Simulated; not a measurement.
An input meant for Y₃O₃⁺ (charge 1, singlet; scaled by 0.92).

```yaml
crystal:
  periodic: [true, true, true]
  atoms:
    - {symbol: Y, position_ang: [-0.892363, 0.966474, -0.460806]}
    - {symbol: Y, position_ang: [-0.449368, -1.554543, 0.933966]}
    - {symbol: Y, position_ang: [1.816680, -0.109184, -0.422584]}
    - {symbol: O, position_ang: [0.903725, 1.476490, -0.305347]}
    - {symbol: O, position_ang: [0.015207, -0.790316, -0.816164]}
    - {symbol: O, position_ang: [-1.393882, 0.011079, 1.070926]}
basis:
  gaussian: {orbitals: def2-TZVP}
total_charge: 1
hamiltonian: {xc: {name: HF}}
correlation: {method: mp2}
scf: {omitted_lower_state_checks: [starts]}
```

```sh
$ dft run in.yaml --threads 4 --pin off --events-out ev --progress --plain --max-ram 4787MiB
```

Shortened log:

```
Error: YAML parse error: error: line 2 column 3: crystal: missing field `lattice` (a structure is typed as `lattice` and `atoms`, a molecule's as `atoms` in Å alone, or read from a run's directory, `checkpoint`)
 --> <input>:2:3
1 | crystal:
2 |   periodic: [true, true, true]
3 |   atoms:
4 |     - {symbol: Y, position_ang: [-0.892363, 0.966474, -0.460806]}
```

In this input the species is marked periodic without a cell. The input was rejected before any iteration.

Time and hardware: the calculation behind this (6 atoms in its input) lasted 0.05 s of wall time on 4 threads of Arm Neoverse V1. The host was shared, and the program was a development build.
